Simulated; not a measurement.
Results of a calculation; reference values are marked as such.
Mean radius of the outermost occupied orbital (bohr) across the periodic table, ions of charge +4 in their NIST ground configurations, period by period with the f blocks last; some elements are not shown. Code: a radial shooting solver on a logarithmic mesh with Libxc functionals. Model: Dirac Kohn-Sham, PBE, spin-unpolarised, spherical densities, finite nucleus; open shells fill j = l - 1/2 first; Fermi nuclear charge, rms radius of each element as measured or else 0.836 A^(1/3) + 0.57 fm.

C 0.268(1s)  N 1.05(2s)  O 0.931(2s)  F 0.839(2s)  Ne 0.764(2s)
Mg 0.649(2s)  Al 0.604(2s)  Si 0.564(2s)  P 1.60(3s)  S 1.47(3s)  Cl 1.44(3p)  Ar 1.33(3p)
K 1.24(3p)  Ca 1.16(3p)  Sc 1.09(3p)  Ti 1.03(3p)  V 1.08(3d)  Cr 1.02(3d)  Mn 0.967(3d)  Fe 0.920(3d)  Co 0.880(3d)  Ni 0.842(3d)  Cu 0.807(3d)  Zn 0.775(3d)  Ga 0.746(3d)  Ge 0.719(3d)  As 1.68(4s)  Se 1.59(4s)  Br 1.68(4p)  Kr 1.58(4p)
Rb 1.53(4p)  Sr 1.45(4p)  Zr 1.32(4p)  Nb 1.60(4d)  Mo 1.51(4d)  Tc 1.43(4d)  Ru 1.36(4d)  Rh 1.31(4d)  Pd 1.26(4d)  Ag 1.20(4d)  Cd 1.16(4d)  In 1.11(4d)  Sn 1.07(4d)  Sb 1.95(5s)  Te 1.87(5s)  I 1.99(5p)  Xe 1.90(5p)
Cs 1.88(5p)  Ba 1.80(5p)  Lu 1.35(5p)  Hf 1.33(5p)  Ta 1.72(5d)  W 1.64(5d)  Re 1.58(5d)  Os 1.52(5d)  Ir 1.50(5d)  Pt 1.45(5d)  Au 1.40(5d)  Hg 1.36(5d)  Tl 1.32(5d)  Pb 1.28(5d)  Bi 1.95(6s)  Po 1.89(6s)  At 2.04(6p)  Rn 1.96(6p)
Fr 2.07(6p)  Ra 2.00(6p)  Lr 1.51(6p)  Rf 1.49(6p)  Db 1.91(6d)  Sg 1.84(6d)  Bh 1.78(6d)  Hs 1.72(6d)
La 1.73(5p)  Ce 1.66(5p)  Pr 1.63(5p)  Nd 1.60(5p)  Pm 1.57(5p)  Sm 1.55(5p)  Eu 1.52(5p)  Gd 1.50(5p)  Tb 1.47(5p)  Dy 1.45(5p)  Ho 1.43(5p)  Er 1.41(5p)  Tm 1.39(5p)  Yb 1.37(5p)
Ac 1.93(6p)  Th 1.86(6p)  Pa 1.82(6p)  U 1.79(6p)  Np 1.75(6p)  Pu 1.72(6p)  Am 1.69(6p)  Cm 1.66(6p)  Bk 1.64(6p)  Cf 1.61(6p)  Es 1.59(6p)  Fm 1.57(6p)  Md 1.55(6p)  No 1.53(6p)

Timing: 101 timed runs behind this needed 0.02 to 2.6 s of wall time each (median 0.12 s), on one thread (processor not recorded).
